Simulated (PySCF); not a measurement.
Bonds: B1-N2 1.660 Å, B1-F13 1.371 Å, B1-F14 1.369 Å, B1-F15 1.369 Å, N2-C3 1.335 Å, N2-C7 1.337 Å, C3-C4 1.389 Å, C4-C5 1.393 Å, C5-C6 1.394 Å, C6-C7 1.387 Å. C3 carries H8; C4 carries H9; C5 carries H10; C6 carries H11; C7 carries H12.

[PySCF 2.14.0 with density-fitted response routines: coordinates at the PBE0-D3(BJ)/def2-SVP level; GIAO B3LYP/pcSseg-1 shieldings; one conformer; equivalent nuclei averaged; non-relativistic; no solvent model]

References, each an isolated molecule treated in the same way: 13C, 1H against TMS; 11B vs BF3·OEt2; NH3 for 15N; CFCl3 for 19F.

```json
{"atoms": "F13/F14/F15", "nucleus": "19F", "count": "3", "δ (ppm)": "-164.7"}
{"atoms": "H9/H11", "nucleus": "1H", "count": "2", "δ (ppm)": "?"}
{"atoms": "C4/C6", "nucleus": "13C", "count": "2", "δ (ppm)": "130.6"}
{"atoms": "N2", "nucleus": "15N", "count": "1", "δ (ppm)": "?"}
{"atoms": "C3/C7", "nucleus": "13C", "count": "2", "δ (ppm)": "151.2"}
{"atoms": "B1", "nucleus": "11B", "count": "1", "δ (ppm)": "-1.2"}
{"atoms": "H8/H12", "nucleus": "1H", "count": "2", "δ (ppm)": "8.86"}
{"atoms": "H10", "nucleus": "1H", "count": "1", "δ (ppm)": "7.93"}
{"atoms": "C5", "nucleus": "13C", "count": "1", "δ (ppm)": "?"}
```

**Question.** Complete the table.

**Answer.** 
- C5: 147.5 ppm, carbon bonded to 2 C, H
- H9/H11: 7.48 ppm, hydrogen on a carbon bonded to 2 C
- N2: 292.9 ppm, nitrogen bonded to 2 C, B

Shifts are as computed. Against solution values, carbons near 30 ppm lie about +2 ppm off and those near 130 ppm about +6 ppm. Of 1211 compounds with measured shifts, 218 miss one by over three times the rms of a fit or turn the order of signals round; such compounds aren't used in these exercises. The averaged F atoms aren't alike in the static structure (σ from 323 to 349 ppm); the average presumes fast exchange among these sites. Unscaled 19F shifts against computed CFCl3 carry errors that often reach 10 to 50 ppm. Experimental scales use liquid or dissolved standards, which lie at an offset from isolated NH3 (liquid NH3: subtract about 20 ppm). Unscaled 15N shifts of sp2 nitrogen come out 20 to 40 ppm too high even then.

Cost: the B3LYP/pcSseg-1 NMR shielding run behind this (15 atoms in its input) took 27 s (wall time) on one thread of Arm Neoverse V2, with a peak memory of 1 GiB. The host was shared, so the time is rough.
